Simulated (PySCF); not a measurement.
Magnetic shielding above rings: a mixed set.

Definitions: NICS(0) = −σiso at the ring centroid; NICS(1) = −σiso and NICS(1)zz = −σzz at ±1 Å along the ring normal z. Level: GIAO PBE0/pcSseg-1 (PySCF, non-relativistic, gas phase) on the GFN2-xTB geometries, one conformer each. Atom numbers follow the mapped SMILES.

Question: Order these rings by mean NICS(1)zz, lowest (most negative) first (ppm).
A. ring N6–C7–C8–C9–C10 in `[CH3:1][C:2](=[O:3])[O:4][SiH2:5][n:6]1[cH:7][cH:8][cH:9][cH:10]1`
B. ring C2–C3–C4–C5–C6–C7 in `[F:1][C@@H:2]1[CH:3]=[CH:4][CH2:5][CH:6]=[C:7]1[C:8]([F:9])([F:10])[F:11]`
C. ring Si4–C5–Si6–C7 in `[F:1][CH:2]([F:3])[SiH:4]1[CH2:5][SiH2:6][CH2:7]1`
D. ring C3–C4–C5–C6–C7–C11 in `[CH3:1][O:2][c:3]1[cH:4][cH:5][cH:6][c:7]([C:8](=[O:9])[F:10])[cH:11]1`
E. ring C5–C6–C7–C9–S10 in `[O:1]=[S:2](=[O:3])([Cl:4])[c:5]1[cH:6][c:7]([F:8])[cH:9][s:10]1`
F. ring C5–C6–C7–C8–C9–C10 in `[CH3:1][S:2](=[O:3])(=[O:4])[C:5]1=[CH:6][CH2:7][CH+:8][CH:9]=[CH:10]1` (charge +1)
G. ring C2–C3–N4–Si5 in `[CH2:1]=[C:2]1[CH:3]=[N:4][Si@@H:5]1[Cl:6]`

Answer: A (-29.4), D (-26.2), E (-24.3), F (-14.4), B (-0.1), G (2.9), C (4.4).

| SMILES | ring | NICS(0) | NICS(1) | NICS(1)zz | HOMA | rms pucker (Å) | ring atoms with four or more neighbours |
| --- | --- | --- | --- | --- | --- | --- | --- |
| CC(=O)O[SiH2]n1cccc1 | 5-membered ring with N; formal bonds all aromatic | -12.9 | -11.0 | -29.4 | 0.82 | 0.00 | 0 |
| COc1cccc(C(=O)F)c1 | 6-membered carbocycle; formal bonds all aromatic | -9.3 | -11.1 | -26.2 | 0.98 | 0.00 | 0 |
| O=S(=O)(Cl)c1cc(F)cs1 | 5-membered ring with S; formal bonds all aromatic | -15.3 | -11.2 | -24.3 | 0.86 | 0.00 | 0 |
| CS(=O)(=O)C1=CC[CH+]C=C1 | 6-membered carbocycle; formal bonds 2 double, 4 single | -1.2 | -6.8 | -14.4 | – | 0.01 | 1 |
| F[C@@H]1C=CCC=C1C(F)(F)F | 6-membered carbocycle; formal bonds 2 double, 4 single | 0.6 | -2.3 | -0.1 | – | 0.01 | 2 |
| C=C1C=N[Si@@H]1Cl | 4-membered ring with N and Si; formal bonds 1 double, 3 single | 8.2 | -2.7 | 2.9 | – | 0.01 | 1 |
| FC(F)[SiH]1C[SiH2]C1 | 4-membered ring with 2 Si; formal bonds all single | 0.5 | -1.0 | 4.4 | – | 0.05 | 4 |

NICS(0) gives another order. The isotropic NICS(1) gives another order. HOMA uses Krygowski's 1993 parameters; it is left out where a ring has a four-coordinate atom, a triple bond, no multiple bond or a kind of bond without parameters. NICS(1) and NICS(1)zz are means over the two faces.

Cost: 7 timed runs behind this (PBE0/pcSseg-1 NMR shielding; inputs of 10 to 19 atoms) took 22 s to 1.9 min of wall time each (median 58 s), on one thread of Arm Neoverse N1 (where recorded). Some hosts were shared with other jobs, which can slow a run.
